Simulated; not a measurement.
# Nudged elastic band run: H$_{11}$N$_{3}$OSi$_{2}$

The input (input.yaml):

```yaml
crystal:
  periodic: [false, false, false]
  atoms:
    - { symbol: Si, position_ang: [-0.471541, 0.457548, -0.410076] }
    - { symbol: O, position_ang: [0.574648, 0.728669, 0.909163] }
    - { symbol: H, position_ang: [0.237794, 0.284575, 1.714374] }
    - { symbol: H, position_ang: [0.246837, 1.207183, -1.494819] }
    - { symbol: "N", position_ang: [-2.075774, 1.116266, -0.381964] }
    - { symbol: H, position_ang: [-2.768822, 0.723054, 0.255346] }
    - { symbol: H, position_ang: [-2.207575, 2.121137, -0.495638] }
    - { symbol: "N", position_ang: [-0.687929, -1.259542, -0.467829] }
    - { symbol: H, position_ang: [0.161824, -1.824307, -0.345762] }
    - { symbol: H, position_ang: [-1.315781, -1.653063, -1.168991] }
    - { symbol: "N", position_ang: [2.160738, -1.821552, 0.561846] }
    - { symbol: H, position_ang: [2.997494, -2.058478, 0.023088] }
    - { symbol: Si, position_ang: [2.015008, -2.548582, 2.15632] }
    - { symbol: H, position_ang: [1.900175, -4.037137, 2.001664] }
    - { symbol: H, position_ang: [3.133558, -2.289818, 3.138207] }
    - { symbol: H, position_ang: [0.756151, -1.998188, 2.761663] }
    - { symbol: H, position_ang: [2.025295, -0.801466, 0.565007] }
basis:
  gaussian: { orbitals: "6-31G*" }
hamiltonian:
  xc: revpbe
  dispersion: d4
neb:
  order_check: false
  images: 7
  f_tol: 0.05
  max_iterations: 60
  final_atoms:
    - { symbol: Si, position_ang: [0.67457032, -0.31469021, -0.11422001] }
    - { symbol: O, position_ang: [-2.63840437, -0.5855956, 0.71402884] }
    - { symbol: H, position_ang: [-2.03009002, -1.02025008, 0.05230391] }
    - { symbol: H, position_ang: [1.96480118, 0.11056865, -0.74847251] }
    - { symbol: "N", position_ang: [-0.23183761, 1.11447896, 0.23175538] }
    - { symbol: H, position_ang: [-1.17248125, 0.95981616, 0.61677581] }
    - { symbol: H, position_ang: [0.23137313, 1.92371742, 0.64405404] }
    - { symbol: "N", position_ang: [-0.48562259, -1.25880166, -1.0644555] }
    - { symbol: H, position_ang: [-0.18330085, -2.20199949, -1.31847599] }
    - { symbol: H, position_ang: [-0.85010733, -0.78315335, -1.89437776] }
    - { symbol: "N", position_ang: [1.16354058, -1.44909634, 1.13800539] }
    - { symbol: H, position_ang: [0.38901075, -1.91551511, 1.61966834] }
    - { symbol: Si, position_ang: [2.74804803, -1.70412095, 1.84060676] }
    - { symbol: H, position_ang: [3.11107814, -3.16554497, 1.87124626] }
    - { symbol: H, position_ang: [3.73972621, -0.96841748, 0.99250193] }
    - { symbol: H, position_ang: [2.86194894, -1.20577246, 3.25857717] }
    - { symbol: H, position_ang: [-2.61015327, -1.18932448, 1.48207696] }
  initial_path:
    images:
      - { positions_ang: [[-0.471541, 0.457548, -0.410076], [0.574648, 0.728669, 0.909163], [0.237794, 0.284575, 1.714374], [0.246837, 1.207183, -1.494819], [-2.075774, 1.116266, -0.381964], [-2.768822, 0.723054, 0.255346], [-2.207575, 2.121137, -0.495638], [-0.687929, -1.259542, -0.467829], [0.161824, -1.824307, -0.345762], [-1.315781, -1.653063, -1.168991], [2.160738, -1.821552, 0.561846], [2.997494, -2.058478, 0.023088], [2.015008, -2.548582, 2.15632], [1.900175, -4.037137, 2.001664], [3.133558, -2.289818, 3.138207], [0.756151, -1.998188, 2.761663], [2.025295, -0.801466, 0.565007]] }
      - { positions_ang: [[-0.37884067, 0.34011769, -0.29056007], [0.359262, 0.4658437, 1.19823509], [-0.10883618, 0.00959137, 1.84856548], [0.50685243, 0.98450642, -1.18254628], [-1.85143427, 1.17819117, -0.39510591], [-2.61075769, 0.83361509, -0.01899322], [-1.8677757, 2.18203296, -0.45169798], [-0.6620167, -1.32454944, -0.55770648], [-0.1398628, -1.94827135, -0.3361173], [-1.08822576, -1.63920118, -1.34403924], [1.86498334, -1.80751503, 0.56523114], [2.41074219, -2.22130642, 0.07283738], [2.12757094, -2.32372971, 2.02160904], [2.23639098, -3.74715032, 1.87436626], [3.16889504, -1.8456995, 2.65021007], [1.08482875, -1.86457458, 2.82397287], [1.63032411, -0.92560186, 0.84333812]] }
      - { positions_ang: [[-0.28614033, 0.22268737, -0.17104414], [0.143876, 0.20301839, 1.48730719], [-0.45546636, -0.26539226, 1.98275697], [0.76686785, 0.76182985, -0.87027356], [-1.62709453, 1.24011633, -0.40824781], [-2.45269339, 0.94417617, -0.29333244], [-1.5279764, 2.24292892, -0.40775796], [-0.6361044, -1.38955687, -0.64758396], [-0.44154961, -2.0722357, -0.3264726], [-0.86067052, -1.62533936, -1.51908749], [1.56922868, -1.79347806, 0.56861628], [1.82399039, -2.38413485, 0.12258676], [2.24013387, -2.09887741, 1.88689809], [2.57260695, -3.45716364, 1.74706853], [3.20423209, -1.40158099, 2.16221315], [1.4135065, -1.73096117, 2.88628274], [1.23535323, -1.04973772, 1.12166924]] }
      - { positions_ang: [[-0.19344, 0.10525706, -0.05152821], [-0.07151, -0.05980691, 1.77637928], [-0.80209654, -0.54037589, 2.11694845], [1.02688328, 0.53915327, -0.55800084], [-1.4027548, 1.3020415, -0.42138972], [-2.29462908, 1.05473726, -0.56767166], [-1.1881771, 2.30382488, -0.36381793], [-0.6101921, -1.45456431, -0.73746144], [-0.74323641, -2.19620006, -0.3168279], [-0.63311528, -1.61147754, -1.69413573], [1.27347402, -1.7794411, 0.57200143], [1.23723858, -2.54696327, 0.17233614], [2.35269681, -1.87402512, 1.75218713], [2.90882293, -3.16717696, 1.61977079], [3.23956913, -0.95746249, 1.67421622], [1.74218424, -1.59734775, 2.94859261], [0.84038234, -1.17387358, 1.40000036]] }
      - { positions_ang: [[-0.10073967, -0.01217325, 0.06798772], [-0.286896, -0.32263221, 2.06545138], [-1.14872672, -0.81535952, 2.25113994], [1.28689871, 0.3164767, -0.24572812], [-1.17841507, 1.36396667, -0.43453163], [-2.13656478, 1.16529835, -0.84201088], [-0.8483778, 2.36472084, -0.31987791], [-0.58427981, -1.51957174, -0.82733892], [-1.04492321, -2.32016441, -0.3071832], [-0.40556004, -1.59761572, -1.86918397], [0.97771935, -1.76540413, 0.57538657], [0.65048677, -2.70979169, 0.22208552], [2.46525975, -1.64917283, 1.61747618], [3.2450389, -2.87719028, 1.49247306], [3.27490617, -0.51334399, 1.1862193], [2.07086199, -1.46373433, 3.01090248], [0.44541146, -1.29800945, 1.67833148]] }
      - { positions_ang: [[0.09308783, -0.08780249, 0.02243579], [-0.8747731, -0.38837306, 1.72759575], [-1.36906755, -0.86658216, 1.70143093], [1.45637433, 0.26499969, -0.37141422], [-0.9417707, 1.30159474, -0.26795988], [-1.8955439, 1.1139278, -0.47731421], [-0.57844007, 2.25446999, -0.07889492], [-0.5596155, -1.45437922, -0.88661806], [-0.82951762, -2.29062318, -0.5600064], [-0.51669686, -1.39400013, -1.87548242], [1.02417466, -1.68632718, 0.71604127], [0.58511777, -2.51122255, 0.57148123], [2.53595682, -1.66290986, 1.67325882], [3.21154871, -2.94927895, 1.58716636], [3.39111118, -0.62711236, 1.13778996], [2.26863373, -1.39924387, 3.07282115], [-0.31847972, -1.2708382, 1.62926785]] }
      - { positions_ang: [[0.28691533, -0.16343173, -0.02311614], [-1.46265019, -0.45411391, 1.38974011], [-1.58940837, -0.9178048, 1.15172192], [1.62584994, 0.21352267, -0.49710031], [-0.70512634, 1.23922281, -0.10138812], [-1.65452301, 1.06255725, -0.11261754], [-0.30850234, 2.14421913, 0.16208806], [-0.5349512, -1.3891867, -0.94589721], [-0.61411203, -2.26108195, -0.8128296], [-0.62783369, -1.19038454, -1.88178087], [1.07062997, -1.60725023, 0.85669598], [0.51974876, -2.3126534, 0.92087693], [2.60665389, -1.67664689, 1.72904147], [3.17805852, -3.02136763, 1.68185966], [3.50731619, -0.74088074, 1.08936061], [2.46640547, -1.3347534, 3.13473982], [-1.08237091, -1.24366696, 1.58020422]] }
      - { positions_ang: [[0.48074283, -0.23906097, -0.06866808], [-2.05052728, -0.51985475, 1.05188448], [-1.8097492, -0.96902744, 0.60201292], [1.79532556, 0.16204566, -0.62278641], [-0.46848197, 1.17685089, 0.06518363], [-1.41350213, 1.0111867, 0.25207913], [-0.03856461, 2.03396827, 0.40307105], [-0.51028689, -1.32399418, -1.00517635], [-0.39870644, -2.23154072, -1.0656528], [-0.73897051, -0.98676895, -1.88807932], [1.11708527, -1.52817329, 0.99735068], [0.45437975, -2.11408426, 1.27027264], [2.67735096, -1.69038392, 1.78482411], [3.14456833, -3.0934563, 1.77655296], [3.6235212, -0.85464911, 1.04093127], [2.6641772, -1.27026293, 3.1966585], [-1.84626209, -1.21649572, 1.53114059]] }
      - { positions_ang: [[0.67457032, -0.31469021, -0.11422001], [-2.63840437, -0.5855956, 0.71402884], [-2.03009002, -1.02025008, 0.05230391], [1.96480118, 0.11056865, -0.74847251], [-0.23183761, 1.11447896, 0.23175538], [-1.17248125, 0.95981616, 0.61677581], [0.23137313, 1.92371742, 0.64405404], [-0.48562259, -1.25880166, -1.0644555], [-0.18330085, -2.20199949, -1.31847599], [-0.85010733, -0.78315335, -1.89437776], [1.16354058, -1.44909634, 1.13800539], [0.38901075, -1.91551511, 1.61966834], [2.74804803, -1.70412095, 1.84060676], [3.11107814, -3.16554497, 1.87124626], [3.73972621, -0.96841748, 0.99250193], [2.86194894, -1.20577246, 3.25857717], [-2.61015327, -1.18932448, 1.48207696]] }
```

Launched with:

```bash
$ dft run input.yaml --threads 4 --pin off --max-ram 5120MiB --backend cpu --events-out ev --progress --plain --runs-dir out
```

Output, in part (warnings, iteration lines, the closing report on the highest movable image, with atoms numbered from 0):

```
NEB end point (image 0): max|allowed force component| = 1.361e-2 eV/Å (the criterion of neb.relax_end_points is 1.000e-2)
NEB end point (image 8): max|allowed force component| = 1.288e-2 eV/Å (the criterion of neb.relax_end_points is 1.000e-2)
NEB iter   1: max|band force component| = 1.119e2 eV/Å  barrier→ = 23.6888 eV  barrier← = 23.3775 eV  Δτ_max = 0.1997 Å  (269 SCF iters)
NEB iter   2: max|band force component| = 8.594e0 eV/Å  barrier→ = 4.6842 eV  barrier← = 4.3729 eV  Δτ_max = 0.2000 Å  (244 SCF iters)
NEB iter   3: max|band force component| = 6.402e0 eV/Å  barrier→ = 3.0587 eV  barrier← = 2.7474 eV  Δτ_max = 0.2000 Å  (218 SCF iters)
NEB iter   4: max|band force component| = 3.265e0 eV/Å  barrier→ = 1.7152 eV  barrier← = 1.4039 eV  Δτ_max = 0.2000 Å  (210 SCF iters)
NEB iter   5: max|band force component| = 3.113e0 eV/Å  barrier→ = 1.6442 eV  barrier← = 1.3329 eV  Δτ_max = 0.2000 Å  (221 SCF iters)
NEB iter   6: max|band force component| = 3.562e0 eV/Å  barrier→ = 1.8384 eV  barrier← = 1.5270 eV  Δτ_max = 0.1076 Å  (226 SCF iters)
NEB iter   7: max|band force component| = 1.479e0 eV/Å  barrier→ = 1.5691 eV  barrier← = 1.2578 eV  Δτ_max = 0.2000 Å  (217 SCF iters)
NEB iter   8: max|band force component| = 2.450e0 eV/Å  barrier→ = 1.5592 eV  barrier← = 1.2479 eV  Δτ_max = 0.1003 Å  (204 SCF iters)
NEB iter   9: max|band force component| = 9.743e-1 eV/Å  barrier→ = 1.5539 eV  barrier← = 1.2426 eV  Δτ_max = 0.2000 Å  (206 SCF iters)
NEB iter  10: max|band force component| = 5.351e-1 eV/Å  barrier→ = 1.5814 eV  barrier← = 1.2700 eV  Δτ_max = 0.1993 Å  (200 SCF iters)
NEB iter  11: max|band force component| = 9.195e0 eV/Å  barrier→ = 1.5297 eV  barrier← = 1.2183 eV  Δτ_max = 0.1027 Å  (208 SCF iters)
NEB iter  12: max|band force component| = 1.382e0 eV/Å  barrier→ = 1.5142 eV  barrier← = 1.2029 eV  Δτ_max = 0.2000 Å  (207 SCF iters)
NEB iter  13: max|band force component| = 4.579e-1 eV/Å  barrier→ = 1.4746 eV  barrier← = 1.1633 eV  CI = image 5  Δτ_max = 0.2000 Å  (210 SCF iters)
NEB iter  14: max|band force component| = 1.636e0 eV/Å  barrier→ = 1.4882 eV  barrier← = 1.1768 eV  CI = image 5  Δτ_max = 0.1008 Å  (213 SCF iters)
NEB iter  15: max|band force component| = 2.692e-1 eV/Å  barrier→ = 1.4890 eV  barrier← = 1.1777 eV  CI = image 5  Δτ_max = 0.1990 Å  (206 SCF iters)
NEB iter  16: max|band force component| = 5.851e-1 eV/Å  barrier→ = 1.4764 eV  barrier← = 1.1650 eV  CI = image 5  Δτ_max = 0.0998 Å  (216 SCF iters)
NEB iter  17: max|band force component| = 3.332e-1 eV/Å  barrier→ = 1.4664 eV  barrier← = 1.1551 eV  CI = image 5  Δτ_max = 0.1015 Å  (210 SCF iters)
NEB iter  18: max|band force component| = 4.572e-1 eV/Å  barrier→ = 1.4614 eV  barrier← = 1.1501 eV  CI = image 5  Δτ_max = 0.0500 Å  (210 SCF iters)
NEB iter  19: max|band force component| = 8.791e-2 eV/Å  barrier→ = 1.4581 eV  barrier← = 1.1468 eV  CI = image 5  Δτ_max = 0.0999 Å  (212 SCF iters)
NEB iter  20: max|band force component| = 9.345e-2 eV/Å  barrier→ = 1.4518 eV  barrier← = 1.1405 eV  CI = image 5  Δτ_max = 0.0500 Å  (208 SCF iters)
NEB iter  21: max|band force component| = 1.639e-1 eV/Å  barrier→ = 1.4488 eV  barrier← = 1.1375 eV  CI = image 5  Δτ_max = 0.0251 Å  (211 SCF iters)
NEB iter  22: max|band force component| = 4.470e-2 eV/Å  barrier→ = 1.4473 eV  barrier← = 1.1360 eV  CI = image 5  Δτ_max = 0.0500 Å  (215 SCF iters)
NEB iter  23: max|band force component| = 5.774e-2 eV/Å  barrier→ = 1.4442 eV  barrier← = 1.1329 eV  CI = image 5  Δτ_max = 0.1002 Å  (30 SCF iters)
NEB iter  24: max|band force component| = 7.883e-2 eV/Å  barrier→ = 1.4383 eV  barrier← = 1.1270 eV  CI = image 5  Δτ_max = 0.0503 Å  (207 SCF iters)
NEB iter  25: max|band force component| = 1.426e-1 eV/Å  barrier→ = 1.4354 eV  barrier← = 1.1241 eV  CI = image 5  Δτ_max = 0.0250 Å  (210 SCF iters)
NEB iter  26: max|band force component| = 6.404e-2 eV/Å  barrier→ = 1.4341 eV  barrier← = 1.1228 eV  CI = image 5  Δτ_max = 0.0506 Å  (210 SCF iters)
NEB iter  27: max|band force component| = 7.398e-2 eV/Å  barrier→ = 1.4314 eV  barrier← = 1.1201 eV  CI = image 5  Δτ_max = 0.0250 Å  (205 SCF iters)
NEB iter  28: max|band force component| = 4.710e-2 eV/Å  barrier→ = 1.4302 eV  barrier← = 1.1188 eV  CI = image 5  Δτ_max = 0.0250 Å  (201 SCF iters)
NEB iter  29: max|band force component| = 4.710e-2 eV/Å  barrier→ = 1.4290 eV  barrier← = 1.1177 eV  CI = image 5  Δτ_max = 0.0500 Å  (31 SCF iters)
NEB iter  30: max|band force component| = 9.792e-2 eV/Å  barrier→ = 1.4268 eV  barrier← = 1.1154 eV  CI = image 5  Δτ_max = 0.1002 Å  (30 SCF iters)
NEB iter  31: max|band force component| = 9.895e-2 eV/Å  barrier→ = 1.4231 eV  barrier← = 1.1117 eV  CI = image 5  Δτ_max = 0.0501 Å  (209 SCF iters)
NEB iter  32: max|band force component| = 4.576e-2 eV/Å  barrier→ = 1.4215 eV  barrier← = 1.1102 eV  CI = image 5  Δτ_max = 0.0000 Å  (419 SCF iters)
Total energy: -22447.31636079 eV, -824.9236609216 hartree
Atom 0 at     0.060567    -0.198501     0.126580 Å, force     0.015422     0.003841    -0.007089 eV/Å
Atom 1 at    -0.655696    -0.103691     2.032652 Å, force    -0.003867     0.023126     0.027335 eV/Å
Atom 2 at    -1.628860    -0.219167     2.021020 Å, force     0.000941    -0.002390    -0.001094 eV/Å
Atom 3 at     1.301600     0.617411     0.318288 Å, force    -0.001227    -0.006952    -0.004611 eV/Å
Atom 4 at    -1.134525     1.009440    -0.401798 Å, force    -0.008532    -0.020937     0.026027 eV/Å
Atom 5 at    -2.013780     0.662653    -0.792232 Å, force     0.006855     0.002310    -0.005384 eV/Å
Atom 6 at    -1.333472     1.769896     0.251746 Å, force    -0.003894    -0.001278    -0.007237 eV/Å
Atom 7 at    -0.215168    -1.257398    -1.251575 Å, force    -0.006241    -0.001445    -0.016388 eV/Å
Atom 8 at     0.430777    -2.026912    -1.422961 Å, force     0.008846     0.003177     0.002166 eV/Å
Atom 9 at    -0.478297    -0.806194    -2.129213 Å, force     0.003543     0.000346    -0.003854 eV/Å
Atom 10 at     0.737675    -1.768139     1.155781 Å, force    -0.018917     0.015395     0.001602 eV/Å
Atom 11 at     0.335302    -2.652890     0.824602 Å, force    -0.002829     0.002427    -0.007735 eV/Å
Atom 12 at     2.461729    -1.866509     1.539641 Å, force    -0.011250    -0.000518     0.002319 eV/Å
Atom 13 at     2.757927    -3.193883     2.183336 Å, force     0.002584     0.002462     0.004036 eV/Å
Atom 14 at     3.347677    -1.739437     0.329310 Å, force     0.001701    -0.004763    -0.000190 eV/Å
Atom 15 at     2.806605    -0.766464     2.494866 Å, force     0.000857    -0.000241    -0.003668 eV/Å
Atom 16 at    -0.097960    -1.113917     2.041555 Å, force     0.016008    -0.014559    -0.006234 eV/Å
Dipole moment:    -0.469580    -0.351094    -0.032730 e Å
```

The run converged. The band force fell under the threshold earlier too, but the program's further tests of the path sent the band on. The profile has 2 maxima (images 2, 5) with wells between them (image 3): this band takes more than one step, which may be the mechanism or a detour left from its start path. Neighbouring images differ by up to 1.3 eV, so the band resolves the path poorly. A vibrational analysis at the climbing image gives one clearly imaginary mode, 710i cm⁻¹, and a faint second one (32i cm⁻¹) that may be numerical noise or a soft torsion: probably a first-order saddle point. The orbitals stay closed-shell, which can raise the energy where a bond breaks towards radicals; this wasn't checked here.

Final band (atoms are numbered from 1 in the order of the input):

```json
{"image": "0", "path coordinate (Å)": "0.00", "energy (eV)": "0.00", "Si1–O2 (Å)": "1.71", "N11–H17 (Å)": "1.03", "Si1–N11 (Å)": "3.61"}
{"image": "1", "path coordinate (Å)": "2.77", "energy (eV)": "0.03", "Si1–O2 (Å)": "1.71", "N11–H17 (Å)": "1.03", "Si1–N11 (Å)": "3.49"}
{"image": "2", "path coordinate (Å)": "5.55", "energy (eV)": "0.12", "Si1–O2 (Å)": "1.70", "N11–H17 (Å)": "1.03", "Si1–N11 (Å)": "3.47"}
{"image": "3", "path coordinate (Å)": "8.32", "energy (eV)": "0.04", "Si1–O2 (Å)": "1.71", "N11–H17 (Å)": "1.03", "Si1–N11 (Å)": "3.61"}
{"image": "4", "path coordinate (Å)": "11.10", "energy (eV)": "0.08", "Si1–O2 (Å)": "1.71", "N11–H17 (Å)": "1.03", "Si1–N11 (Å)": "3.36"}
{"image": "5", "path coordinate (Å)": "13.87", "energy (eV)": "1.42", "Si1–O2 (Å)": "2.04", "N11–H17 (Å)": "1.38", "Si1–N11 (Å)": "2.00"}
{"image": "6", "path coordinate (Å)": "16.67", "energy (eV)": "0.52", "Si1–O2 (Å)": "3.41", "N11–H17 (Å)": "2.00", "Si1–N11 (Å)": "1.78"}
{"image": "7", "path coordinate (Å)": "19.47", "energy (eV)": "0.41", "Si1–O2 (Å)": "3.32", "N11–H17 (Å)": "2.26", "Si1–N11 (Å)": "1.77"}
{"image": "8", "path coordinate (Å)": "22.26", "energy (eV)": "0.31", "Si1–O2 (Å)": "3.43", "N11–H17 (Å)": "3.80", "Si1–N11 (Å)": "1.76"}
```

Time of the run: 6.4 min on 4 threads of Arm Neoverse V1, on a shared host, peak memory 0.2 GiB.
